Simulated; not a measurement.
# Molecular dynamics of CH3OSb

Input:

```yaml
crystal:
  periodic: [false, false, false]
  atoms:
    - { symbol: C, position_ang: [0.682997, 0.233729, -3.466011] }
    - { symbol: O, position_ang: [0.152022, 0.22384, -2.494439] }
    - { symbol: Sb, position_ang: [-0.742463, -0.459351, 1.219894] }
    - { symbol: H, position_ang: [0.873168, -0.813422, 0.826848] }
    - { symbol: H, position_ang: [-0.429169, -0.401165, 2.891696] }
    - { symbol: H, position_ang: [-0.536553, 1.216369, 1.022013] }
basis:
  gaussian: { orbitals: def2-SVP }
hamiltonian:
  xc: hf
md:
  timestep: 1.0
  n_steps: 150
  ensemble: nve
  temperature: 400.0
  initial_velocities: maxwell_boltzmann
  seed: 679968
scf:
  lower_state_search: "off"
```

Launched with:

```bash
$ dft run input.yaml --threads 1 --pin off --max-ram 2048MiB --backend cpu --events-out ev --progress --plain --runs-dir out
```

It starts from a relaxed structure.

Output, in part (one step line in 6, the closing report, with atoms numbered from 0):

```
md step     0: t =     0.00 fs  T =   400.0 K  F+E_penalty+E_count = -9622.41290126 eV  E_kin = 0.206816 eV  conserved = -9622.20608526 eV  (19 SCF iters)
md step     6: t =     6.00 fs  T =   322.7 K  F+E_penalty+E_count = -9622.37187349 eV  E_kin = 0.166847 eV  conserved = -9622.20502647 eV  (25 SCF iters)
md step    12: t =    12.00 fs  T =   260.2 K  F+E_penalty+E_count = -9622.33847809 eV  E_kin = 0.134538 eV  conserved = -9622.20394036 eV  (25 SCF iters)
md step    18: t =    18.00 fs  T =   333.3 K  F+E_penalty+E_count = -9622.37729566 eV  E_kin = 0.172325 eV  conserved = -9622.20497051 eV  (25 SCF iters)
md step    24: t =    24.00 fs  T =   336.4 K  F+E_penalty+E_count = -9622.37973738 eV  E_kin = 0.173938 eV  conserved = -9622.20579929 eV  (25 SCF iters)
md step    30: t =    30.00 fs  T =   280.0 K  F+E_penalty+E_count = -9622.34964391 eV  E_kin = 0.144752 eV  conserved = -9622.20489207 eV  (25 SCF iters)
md step    36: t =    36.00 fs  T =   264.6 K  F+E_penalty+E_count = -9622.34088778 eV  E_kin = 0.136817 eV  conserved = -9622.20407057 eV  (25 SCF iters)
md step    42: t =    42.00 fs  T =   257.7 K  F+E_penalty+E_count = -9622.33817484 eV  E_kin = 0.133246 eV  conserved = -9622.20492883 eV  (25 SCF iters)
md step    48: t =    48.00 fs  T =   312.5 K  F+E_penalty+E_count = -9622.36754916 eV  E_kin = 0.161553 eV  conserved = -9622.20599608 eV  (25 SCF iters)
md step    54: t =    54.00 fs  T =   285.7 K  F+E_penalty+E_count = -9622.35285731 eV  E_kin = 0.147695 eV  conserved = -9622.20516273 eV  (25 SCF iters)
md step    60: t =    60.00 fs  T =   198.9 K  F+E_penalty+E_count = -9622.30685550 eV  E_kin = 0.102856 eV  conserved = -9622.20399952 eV  (24 SCF iters)
md step    66: t =    66.00 fs  T =   251.9 K  F+E_penalty+E_count = -9622.33502225 eV  E_kin = 0.130221 eV  conserved = -9622.20480174 eV  (25 SCF iters)
md step    72: t =    72.00 fs  T =   316.1 K  F+E_penalty+E_count = -9622.36918739 eV  E_kin = 0.163459 eV  conserved = -9622.20572873 eV  (25 SCF iters)
md step    78: t =    78.00 fs  T =   252.4 K  F+E_penalty+E_count = -9622.33542547 eV  E_kin = 0.130476 eV  conserved = -9622.20494899 eV  (25 SCF iters)
md step    84: t =    84.00 fs  T =   225.3 K  F+E_penalty+E_count = -9622.32067159 eV  E_kin = 0.116486 eV  conserved = -9622.20418567 eV  (25 SCF iters)
md step    90: t =    90.00 fs  T =   285.9 K  F+E_penalty+E_count = -9622.35287889 eV  E_kin = 0.147844 eV  conserved = -9622.20503446 eV  (25 SCF iters)
md step    96: t =    96.00 fs  T =   295.4 K  F+E_penalty+E_count = -9622.35849733 eV  E_kin = 0.152723 eV  conserved = -9622.20577409 eV  (25 SCF iters)
md step   102: t =   102.00 fs  T =   279.6 K  F+E_penalty+E_count = -9622.34968851 eV  E_kin = 0.144562 eV  conserved = -9622.20512681 eV  (25 SCF iters)
md step   108: t =   108.00 fs  T =   266.7 K  F+E_penalty+E_count = -9622.34227643 eV  E_kin = 0.137908 eV  conserved = -9622.20436808 eV  (25 SCF iters)
md step   114: t =   114.00 fs  T =   262.6 K  F+E_penalty+E_count = -9622.34046054 eV  E_kin = 0.135755 eV  conserved = -9622.20470521 eV  (25 SCF iters)
md step   120: t =   120.00 fs  T =   311.6 K  F+E_penalty+E_count = -9622.36656234 eV  E_kin = 0.161128 eV  conserved = -9622.20543463 eV  (25 SCF iters)
md step   126: t =   126.00 fs  T =   308.1 K  F+E_penalty+E_count = -9622.36437173 eV  E_kin = 0.159313 eV  conserved = -9622.20505904 eV  (25 SCF iters)
md step   132: t =   132.00 fs  T =   243.0 K  F+E_penalty+E_count = -9622.32998137 eV  E_kin = 0.125649 eV  conserved = -9622.20433260 eV  (24 SCF iters)
md step   138: t =   138.00 fs  T =   285.4 K  F+E_penalty+E_count = -9622.35253847 eV  E_kin = 0.147553 eV  conserved = -9622.20498539 eV  (25 SCF iters)
md step   144: t =   144.00 fs  T =   343.3 K  F+E_penalty+E_count = -9622.38323513 eV  E_kin = 0.177494 eV  conserved = -9622.20574068 eV  (25 SCF iters)
md step   150: t =   150.00 fs  T =   271.7 K  F+E_penalty+E_count = -9622.34534858 eV  E_kin = 0.140454 eV  conserved = -9622.20489450 eV  (25 SCF iters)
Total energy: -9622.34534858 eV, -353.6146693005 hartree
Atom 0 at     0.885361     0.581822    -3.108830 Å, force    -0.353164    -0.324957    -0.322459 eV/Å
Atom 1 at     0.181055    -0.059000    -3.680783 Å, force     0.365252     0.332602     0.302004 eV/Å
Atom 2 at    -0.766855    -0.452200     1.357426 Å, force    -0.086574     1.122269    -0.020350 eV/Å
Atom 3 at    -0.667872    -0.396431    -0.337892 Å, force     0.044664    -0.248902    -0.017957 eV/Å
Atom 4 at     0.678676    -1.265870     1.612020 Å, force     0.344680    -0.148504    -0.095872 eV/Å
Atom 5 at    -0.029045     1.141710     1.427041 Å, force    -0.314857    -0.732507     0.154633 eV/Å
Dipole moment:    -0.002242    -0.040179     0.044271 e Å
```

All steps were run. The conserved energy stayed within 0.37 meV per atom of its start (net change 0.2 meV per atom), so the integration is sound. A run of 0.15 ps of so small a system gives no equilibrium averages.

The same pairs are bonded in the first frame and the last. Pairs count as bonded within 1.25 times the sum of covalent radii (0.12 Å more for H–H).

Last frame:

```xyz
6
Properties=species:S:1:pos:R:3
C 0.885 0.582 -3.109
O 0.181 -0.059 -3.681
Sb -0.767 -0.452 1.357
H -0.668 -0.396 -0.338
H 0.679 -1.266 1.612
H -0.029 1.142 1.427
```

Time of the run: 2.4 min on 1 thread of Intel(R) Xeon(R) Platinum 8488C (Sapphire Rapids), with other jobs on the host, peak memory 0.13 GiB.
